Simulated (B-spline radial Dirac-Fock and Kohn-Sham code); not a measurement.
## Electron momentum distribution of Cf⁵⁵⁺: Compton profiles

System: Cf⁵⁵⁺ in the configuration 1s2 2s2 2p6 3s2 3p6 3d10 4s2 4p6 4d7.

Method: the impulse approximation on Dirac-Fock densities. Computed with a radial B-spline solver. pz is in atomic units of momentum; subshell profiles are per electron, for a selection of subshells; open shells are spread over both j values by their weights.

| pz | J total | J 1s1/2 | J 2s1/2 | J 4d5/2 |
| --- | --- | --- | --- | --- |
| 0 | 1.547 | 0.00670 | 0.0242 | 0.0470 |
| 0.6 | 1.544 | 0.00670 | 0.0242 | 0.0470 |
| 0.8 | 1.541 | 0.00670 | 0.0241 | 0.0470 |
| 1 | 1.537 | 0.00670 | 0.0241 | 0.0470 |
| 1.2 | 1.532 | 0.00670 | 0.0241 | 0.0470 |
| 1.4 | 1.526 | 0.00670 | 0.0241 | 0.0470 |
| 1.6 | 1.520 | 0.00669 | 0.0240 | 0.0470 |
| 1.8 | 1.513 | 0.00669 | 0.0240 | 0.0469 |
| 2 | 1.504 | 0.00669 | 0.0239 | 0.0469 |
| 2.5 | 1.480 | 0.00669 | 0.0238 | 0.0469 |
| 3 | 1.449 | 0.00668 | 0.0237 | 0.0468 |
| 4 | 1.371 | 0.00667 | 0.0232 | 0.0461 |
| 5 | 1.273 | 0.00666 | 0.0227 | 0.0445 |
| 7 | 1.045 | 0.00662 | 0.0214 | 0.0370 |
| 10 | 0.7362 | 0.00655 | 0.0189 | 0.0194 |
| 15 | 0.4500 | 0.00637 | 0.0141 | 0.00398 |
| 20 | 0.2971 | 0.00613 | 0.00947 | 0.00284 |
| 30 | 0.1347 | 0.00551 | 0.00338 | 0.00156 |
| 40 | 0.06760 | 0.00479 | 0.00112 | 0.000472 |
| 60 | 0.02280 | 0.00337 | 0.000566 | 4.04e-05 |
| 100 | 0.005618 | 0.00148 | 0.000377 | < 1e-6 |

J(0) = 1.547. The 4p3/2 subshell gives the largest part, 16 %.

Mean momentum ⟨p⟩ by subshell (a.u.): 1s1/2 127, 2s1/2 44.9, 2p1/2 57.8, 2p3/2 44.6, 3s1/2 22.3, 3p1/2 26.4, 3p3/2 22.5, 3d3/2 26.9, 3d5/2 25.8, 4s1/2 13.2, 4p1/2 14.8, 4p3/2 13.4, 4d3/2 15.2, 4d5/2 14.8.
